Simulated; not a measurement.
Results of a calculation; reference values are marked as such.
The fermium ion Fm32+, configuration [Xe] 4f14 (the NIST ground configuration).

Code: a radial shooting solver on a logarithmic mesh with Libxc functionals. Model: scalar-relativistic Kohn-Sham, PBEsol, spin-polarised, spherical densities, finite nucleus; Fermi nuclear charge, rms radius 5.89 fm (estimated from 0.836 A^(1/3) + 0.57 fm).

Energy parts (hartree):
part                       energy
total                 -34238.0546
kinetic                41924.6932
electron-nucleus      -85702.0651
Hartree                10042.0183
exchange-correlation    -502.7011

Orbitals (lengths in bohr, moments of r in powers of bohr; r(max) is where P^2 peaks):
[
 {"orbital": "1s", "occ.": "2", "eigenvalue (hartree)": "-5273.126", "<r^2>": "0.0002051", "r(max)": "0.006922", "<1/r>": "143.7"},
 {"orbital": "2s", "occ.": "2", "eigenvalue (hartree)": "-1047.855", "<r^2>": "0.003027", "r(max)": "0.04226", "<1/r>": "33.94"},
 {"orbital": "2p", "occ.": "6", "eigenvalue (hartree)": "-849.5347", "<r^2>": "0.002844", "r(max)": "0.03708", "<1/r>": "26.91"},
 {"orbital": "3s", "occ.": "2", "eigenvalue (hartree)": "-297.3256", "<r^2>": "0.01940", "r(max)": "0.1203", "<1/r>": "12.41"},
 {"orbital": "3p", "occ.": "6", "eigenvalue (hartree)": "-243.2523", "<r^2>": "0.02155", "r(max)": "0.1252", "<1/r>": "10.47"},
 {"orbital": "3d", "occ.": "10", "eigenvalue (hartree)": "-202.3247", "<r^2>": "0.01807", "r(max)": "0.1027", "<1/r>": "9.609"},
 {"orbital": "4s", "occ.": "2", "eigenvalue (hartree)": "-103.9416", "<r^2>": "0.08699", "r(max)": "0.2660", "<1/r>": "5.478"},
 {"orbital": "4p", "occ.": "6", "eigenvalue (hartree)": "-86.17095", "<r^2>": "0.1034", "r(max)": "0.2880", "<1/r>": "4.715"},
 {"orbital": "4d", "occ.": "10", "eigenvalue (hartree)": "-70.47380", "<r^2>": "0.1104", "r(max)": "0.2896", "<1/r>": "4.269"},
 {"orbital": "4f", "occ.": "14", "eigenvalue (hartree)": "-54.73957", "<r^2>": "0.1016", "r(max)": "0.2459", "<1/r>": "3.950"},
 {"orbital": "5s", "occ.": "2", "eigenvalue (hartree)": "-47.67702", "<r^2>": "0.3187", "r(max)": "0.5269", "<1/r>": "2.700"},
 {"orbital": "5p", "occ.": "6", "eigenvalue (hartree)": "-41.25374", "<r^2>": "0.3837", "r(max)": "0.5793", "<1/r>": "2.380"}
]

The highest occupied level is 5p at -1122.6 eV. Summed over all electrons, <r^2> = 6.633 bohr^2, which gives a Langevin (diamagnetic) susceptibility term of -5.25 x 10^-6 cm^3/mol. The density falls to 0.001 e/bohr^3 at r = 1.35 bohr. For comparison, the ionisation energy in NIST's Atomic Spectra Database is 1110 eV (theoretical). In exact Kohn-Sham theory the highest level is minus the ionisation energy, but local and semilocal functionals leave it too shallow, through self-interaction and a potential that decays too fast; potentials with the right tail come closer.

Beside tabulated values, note that scalar-relativistic runs lack spin-orbit coupling.

The run behind this needed 0.26 s of wall time on one thread (processor not recorded).
